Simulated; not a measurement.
`C[Si]1(C)CO1` + H₂ → `C[SiH]1CO1` + CH₄ at 400 K and 1 bar (hydrogenolysis of the Si–C bond).

Isolated molecules relaxed with PBE0-D4/def2-TZVP; ΔE leaves out vibrations. CCSD(T)/CBS is the MP2 limit (def2-TZVPP, def2-QZVPP) plus CCSD(T) − MP2 in def2-TZVPP, frozen cores. This one scheme is used for every species.

```json
{"species": "`C[Si]1(C)CO1`", "CCSD(T)/CBS energy (Eh)": "-483.23879", "H − E (kJ/mol)": "309.1", "S (J/(mol·K))": "381.7"}
{"species": "H₂", "CCSD(T)/CBS energy (Eh)": "-1.17544", "H − E (kJ/mol)": "38.0", "S (J/(mol·K))": "139.0"}
{"species": "`C[SiH]1CO1`", "CCSD(T)/CBS energy (Eh)": "-443.95856", "H − E (kJ/mol)": "226.0", "S (J/(mol·K))": "333.5"}
{"species": "CH₄", "CCSD(T)/CBS energy (Eh)": "-40.46206", "H − E (kJ/mol)": "131.3", "S (J/(mol·K))": "197.2"}
```

H − E and S are ideal-gas, rigid-rotor, harmonic terms from PBE0-D4/def2-TZVP, for one conformer and one mirror image of each species. For small species the MP2-based limit differs from directly extrapolated CCSD(T) by up to some mEh (0.8 for H₂); such offsets cancel only in part. 1 Eh = 2625.50 kJ/mol, R = 8.31446 J/(mol·K).

Question: By hand: ΔE, ΔH, ΔS and ΔG.

Answer: ΔE = (-443.95856) + (-40.46206) − (-483.23879) − (-1.17544) = -0.00639 Eh = -16.8 kJ/mol. Δ(H − E) = 226.0 + 131.3 − 309.1 − 38.0 = 10.2, so ΔH = -6.6 kJ/mol. ΔS = 333.5 + 197.2 − 381.7 − 139.0 = 10.0 J/(mol·K). ΔG = -6.6 − 400 × (10.0)/1000 = -10.6 kJ/mol.

Question: By hand: the equilibrium constant, and the temperature at which ΔG would vanish if ΔH and ΔS stayed fixed.

Answer: log₁₀ K = −ΔG/(RT ln 10) = 1.4. ΔH and −TΔS have one sign here, so there is no such temperature.

TΔS isn't small against ΔH here. A doubt of 5 kJ/mol in ΔE shifts log₁₀ K by 0.7 here. Other conformers and mirror images would add mixing entropy, several J/(mol·K) or more a flexible species. These are equilibria of isolated gas molecules and say nothing of rates. Largest T1 diagnostic: 0.013 (customary marks: 0.02 for closed shells, 0.045 for open ones).

ΔS is within the doubt of such terms, so its sign, and with it that verdict, could turn.

Wall times of runs on species here (2 to 13 atoms): PBE0-D4/def2-TZVPP single point (4 runs), 0.05 to 5.5 s each on 2 to 4 threads; CCSD(T)/def2-QZVPP single point (2 runs), 0.15 to 4.8 s each on 2 threads; PBE0-D4/def2-TZVP relaxation (4 runs), 0.15 to 59 s each on 2 to 4 threads; MP2/def2-QZVPP single point (2 runs), 26 to 46 s each on 2 to 4 threads; CCSD(T)/def2-TZVPP single point (4 runs), 0.1 s to 5.8 min each on 2 to 4 threads; PBE0-D4/def2-TZVP vibrational analysis (4 runs), 0.15 s to 5.2 min each on 2 to 4 threads. They ran on Arm Neoverse N1 or Arm Neoverse V2 (where recorded). Some hosts were shared with other jobs. The program was a development build.
